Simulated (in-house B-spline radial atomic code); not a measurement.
# PBE excitations of Lr³⁺

Method: PBE. Computed with a B-spline radial code for spherical atoms: linear response of the closed shell [Rn] 5f14 with the functional's adiabatic kernel; scalar-relativistic (spin-free one-electron X2C), finite nucleus, no spin-orbit coupling, no double excitations, S, P, D and F terms only; shells from n = 4 respond. Only terms of natural parity with L up to 3 were computed.

Spin-orbit coupling is strong here, so these LS terms don't match observed levels.

Command:
```bash
python run_td.py task.json out
```
Settings (radii: box in bohr, nucleus in fm):
```
Z                        103
electrons                100
configuration            [Rn] 5f14
hamiltonian              x2c
method                   pbe,pbe
box_radius               23.08
rms_radius               5.94651
intervals                71
```

Cost of the run: 4 s on 1 thread of Intel(R) Xeon(R) 6975P-C (Granite Rapids), on a shared host.

The lowest states, in the order of their Tamm-Dancoff energies; the method's threshold (minus the highest occupied level) is 37.30 eV. Labels give the largest channel, * marks a mixed state, and oscillator strengths are full-response dipole values. Semilocal kernels can invert the small singlet-triplet splittings of Rydberg terms. Energies in eV:

```
     state  full response  Tamm-Dancoff  oscillator strength
5f → 7s 3F         11.787        11.793                    -
5f → 7s 1F         11.953        11.956                    -
5f → 6d 3P         13.073        13.126                    -
5f → 6d 3F         13.410        13.432                    -
5f → 6d 1F         13.965        13.979                    -
5f → 6d 1P         15.281        15.648                0.338
5f → 7p 3D         19.596        19.601                    -
5f → 7p 1D         19.865        19.878                    -
5f → 8s 3F         25.994        25.995                    -
5f → 8s 1F         26.038        26.039                    -
5f → 7d 3P         27.072        27.081                    -
5f → 7d 3F         27.158        27.162                    -
5f → 7d 1F              ?             ?                    -
5f → 7d 1P              ?             ?                    ?
5f → 6f 3S         28.160        28.165                    -
5f → 6f 3D         28.333        28.335                    -
```

**Question.** Where does 5f → 7d 1F lie?

**Answer.** At 27.264 eV in full response, 27.266 eV in Tamm-Dancoff.

**Question.** Where does 5f → 7d 1P lie?

**Answer.** At 27.415 eV in full response, 27.448 eV in Tamm-Dancoff, oscillator strength 0.00203.

**Question.** How large is the singlet-triplet splitting of 5f → 7s (F terms) in Tamm-Dancoff?

**Answer.** 0.162 eV, from the unrounded values.

**Question.** What polarisabilities and dispersion coefficient does the method give?

**Answer.** Dipole 5.946 bohr³, quadrupole 11.5 bohr⁵, C6 40.57 hartree·bohr⁶ for two such species.
